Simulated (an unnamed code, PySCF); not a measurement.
This PySCF input computes a CCSD(T)/cc-pVDZ energy:

```python
from pyscf import gto, scf, mp, cc as ccmod

mol = gto.M(
    atom='''
    C     1.54950262    0.03541386   -0.03666936
    C     0.07274314    0.11773600    0.06451624
    C    -0.96170164    0.80437000    0.49431824
    C    -1.13702037   -0.61306389   -0.30810985
    H     1.94832719   -0.87013057    0.44491615
    H     1.89228484    0.00110116   -1.08181019
    H     2.02253847    0.90412733    0.44170104
    H    -1.47315837   -1.50156545    0.24513677
    H    -1.53113469   -0.60026836   -1.33427542
    ''',
    basis='cc-pvdz',
    charge=-1,
    spin=0,
    verbose=4,
)

mf = scf.RHF(mol)
mf.conv_tol = 1e-10
mf.max_cycle = 100
mf.kernel()
mp2 = mp.MP2(mf, frozen=4).run()
cc = ccmod.CCSD(mf, frozen=4)
cc.max_cycle = 100
cc.kernel()
et = cc.ccsd_t()
print(f'E(CCSD(T)) = {cc.e_tot + et:.9f}')
```

### Question
Write an input for the same energy in the unnamed code and say what it gives.

### Answer

Unnamed-code input:
```yaml
crystal:
  periodic: [false, false, false]
  atoms:
    - {symbol: C, position_ang: [1.54950262, 0.03541386, -0.03666936]}
    - {symbol: C, position_ang: [0.07274314, 0.11773600, 0.06451624]}
    - {symbol: C, position_ang: [-0.96170164, 0.80437000, 0.49431824]}
    - {symbol: C, position_ang: [-1.13702037, -0.61306389, -0.30810985]}
    - {symbol: H, position_ang: [1.94832719, -0.87013057, 0.44491615]}
    - {symbol: H, position_ang: [1.89228484, 0.00110116, -1.08181019]}
    - {symbol: H, position_ang: [2.02253847, 0.90412733, 0.44170104]}
    - {symbol: H, position_ang: [-1.47315837, -1.50156545, 0.24513677]}
    - {symbol: H, position_ang: [-1.53113469, -0.60026836, -1.33427542]}
basis:
  gaussian:
    orbitals: cc-pVDZ
total_charge: -1
magnetization: {spin_polarized: false}
correlation: {method: ccsd_t, electrons: outside_noble_gas}
```
It gives -154.84076 Eh, and PySCF -154.84076 Eh, a difference of 0.00 mEh.

It need not be the lowest isomer of its formula. Whether it binds its extra electron was not tested at this geometry.
